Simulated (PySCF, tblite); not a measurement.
Isomers of C7H12Si2. Computed values, GFN2-xTB/tblite, gas phase, harmonic and unscaled. Errors from tens to a few hundred cm⁻¹ against measured bands are possible. Modes of hydrogen on silicon can be 10 to 20 % off. One conformer each.

Electronic energies: PBE0/pcSseg-1 single points on the GFN2-xTB geometries (PySCF, gas phase).

```json
{"SMILES": "C#C[Si@@]1([SiH3])CCCC1=C", "electronic energy, lowest = 0 (kcal/mol)": "51.7"}
{"SMILES": "C[C@@H]1[SiH2]C=C1C#CC[SiH3]", "electronic energy, lowest = 0 (kcal/mol)": "70.0"}
{"SMILES": "[SiH3]C[SiH2]c1ccccc1", "electronic energy, lowest = 0 (kcal/mol)": "0.0"}
{"SMILES": "C#C[C@@H]1[SiH2]C=C1CC[SiH3]", "electronic energy, lowest = 0 (kcal/mol)": "78.9"}
```

**Question.** How do GFN2-xTB zero-point energies change the relative energies?

**Answer.** 
```json
{"SMILES": "[SiH3]C[SiH2]c1ccccc1", "ZPE (kcal/mol)": "97.2", "of it from modes above 1550 cm⁻¹": "50.9", "electronic (kcal/mol)": "0.0", "with ZPE, lowest = 0 (kcal/mol)": "0.0", "lowest mode (cm⁻¹)": "5", "rings": "1"}
{"SMILES": "C#C[Si@@]1([SiH3])CCCC1=C", "ZPE (kcal/mol)": "99.3", "of it from modes above 1550 cm⁻¹": "54.2", "electronic (kcal/mol)": "51.7", "with ZPE, lowest = 0 (kcal/mol)": "53.8", "lowest mode (cm⁻¹)": "25", "rings": "1"}
{"SMILES": "C[C@@H]1[SiH2]C=C1C#CC[SiH3]", "ZPE (kcal/mol)": "95.7", "of it from modes above 1550 cm⁻¹": "51.7", "electronic (kcal/mol)": "70.0", "with ZPE, lowest = 0 (kcal/mol)": "68.5", "lowest mode (cm⁻¹)": "4", "rings": "1"}
{"SMILES": "C#C[C@@H]1[SiH2]C=C1CC[SiH3]", "ZPE (kcal/mol)": "95.5", "of it from modes above 1550 cm⁻¹": "52.1", "electronic (kcal/mol)": "78.9", "with ZPE, lowest = 0 (kcal/mol)": "77.3", "lowest mode (cm⁻¹)": "46", "rings": "1"}
```

The zero-point energies span 3.8 kcal/mol, from `C#C[C@@H]1[SiH2]C=C1CC[SiH3]` to `C#C[Si@@]1([SiH3])CCCC1=C`. The order is unchanged.

**Question.** And how do the electronic energies of GFN2-xTB itself compare?

**Answer.** `[SiH3]C[SiH2]c1ccccc1` 0.0; `C#C[Si@@]1([SiH3])CCCC1=C` 58.0; `C[C@@H]1[SiH2]C=C1C#CC[SiH3]` 53.0; `C#C[C@@H]1[SiH2]C=C1CC[SiH3]` 61.1 kcal/mol, lowest = 0. Against the energies above, taken from the same isomer `[SiH3]C[SiH2]c1ccccc1`, the largest difference is 17.8 kcal/mol.

Wall times with 21 atoms in the input: PBE0/pcSseg-1 NMR shielding in PySCF (4 runs), 47 s to 1.7 min each. They ran on one thread of various Arm Neoverse and Intel Xeon processors. The hosts were shared with other jobs.
